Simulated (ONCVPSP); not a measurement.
# Pseudopotential generation for calcium: ONCV, PBE, scalar-relativistic.

```json
{
  "Element": "Ca",
  "Generator": "ONCVPSP 4.0.1",
  "Type": "optimised norm-conserving Vanderbilt (ONCV)",
  "Functional": "PBE",
  "Relativity": "scalar-relativistic",
  "Frozen core": "[Ne]",
  "Valence charge": "10",
  "Reference configuration": "3s2 3p6 4s2",
  "Partial waves": "3s+4s: rc 1.85 bohr, ncon 5, nbas 8, qcut 5.4 1/bohr, 2 projectors; 3p: rc 1.35 bohr, ncon 4, nbas 7, qcut 6.3 1/bohr, 2 projectors, debl 2.8 Ha; d scattering state at 0.19 Ha: rc 1.80 bohr, ncon 4, nbas 9, qcut 5.3 1/bohr, 2 projectors, debl 1.5 Ha; f scattering state at 0.14 Ha: rc 2.00 bohr, ncon 4, nbas 7, qcut 5.8 1/bohr, 2 projectors, debl 0.4 Ha",
  "Local potential": "polynomial inside 0.95 bohr (lpopt 2, dvloc0 4 Ha)",
  "Core correction": "Teter function, fcfact 3.5, rcfact 1.5"
}
```

In the d channel the program set the typed energies aside and used -0.072, 1.428 Ha.

All-electron outer shells of the reference configuration (PBE, scalar-relativistic, ld1.x):

```json
{"shell": "3s", "level (eV)": "-47.09", "outermost node (bohr)": "0.45", "outermost maximum (bohr)": "0.99"}
{"shell": "3p", "level (eV)": "-28.01", "outermost node (bohr)": "0.42", "outermost maximum (bohr)": "1.04"}
{"shell": "4s", "level (eV)": "-3.77", "outermost node (bohr)": "1.43", "outermost maximum (bohr)": "3.42"}
```

Problem. Does the generator finish with these settings?

Solution. Yes, a potential is produced and its reference levels are reproduced.

Problem. Estimate the cutoffs (Ha) at which the residual kinetic energy of the hardest occupied pseudo-wave falls to 1 and 0.1 mHa per electron.

Solution. 14 Ha and 41 Ha. The cutoffs count occupied waves only; projector 1 of the d channel, the hardest unoccupied one, needs 64 Ha at the loose tolerance.

Problem. What does a ghost test show?

Solution. No bound ghost flagged; no localised positive-energy state flagged.

Problem. Tests: 3s2 3p6 4s1; 3s2 3p6 4s0; 3s2 3p6 4s1.5; 3s2 3p6 4s0 4p2. Which has the largest error in its energy relative to the reference configuration, and how large is it?

Solution. 3s2 3p6 4s0, with -2.2 meV (all-electron minus pseudo) on +18.13 eV.

The ONCVPSP run behind this took 3.2 s of wall time on one thread (processor not recorded).
